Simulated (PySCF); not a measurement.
C4H4ClF, SMILES C(=C/C(=C)Cl)/F. Heavy atoms are numbered as in [CH2:1]=[C:2]([Cl:3])/[CH:4]=[CH:5]\[F:6]. Hydrogens are named by the atom that carries them.

Geometry: PBE0-D3(BJ)/def2-SVP. The structure was generated by enumeration; whether it is a known compound was not checked. One conformer was computed; it need not be the lowest.

Computed with M06-2X/def2-TZVP (PySCF).

ESP charges are fitted to the potential on shells at 1.4 to 2.0 van der Waals radii. Atomic charges (e), one atom of each kind:

```tsv
atom	Mulliken	Löwdin	meta-Löwdin	IAO	ESP fit
C1 (CH2)	-0.34	(withheld)	-0.27	-0.32	-0.59
C2	0.14	-0.48	0.03	0.00	0.30
Cl3	-0.07	0.40	-0.05	-0.03	-0.09
C4 (CH)	-0.21	-0.20	-0.18	-0.22	-0.35
C5 (CH)	0.08	(withheld)	0.19	0.17	0.07
F6	-0.17	(withheld)	-0.25	-0.26	-0.12
H on C1	0.15	0.13	0.14	0.17	0.22
H on C4	0.15	(withheld)	0.14	0.17	0.18
H on C5	0.13	0.13	0.13	0.16	0.14
```

### Question
Fill in the missing entries. (The exact figures need the calculation; the answer reports its results.)

### Answer

- C1 (CH2), Löwdin: -0.20
- C5 (CH), Löwdin: -0.28
- F6, Löwdin: 0.19
- H on C4, Löwdin: 0.17

Computed Mayer and Wiberg (Löwdin basis) orders of the bonds:
```
bond    Mayer  Wiberg
------  -----  ------
C1–C2    1.76    2.05
C2–Cl3   1.15    1.64
C2–C4    1.02    1.28
C4–C5    1.82    2.02
C5–F6    1.05    1.80
```
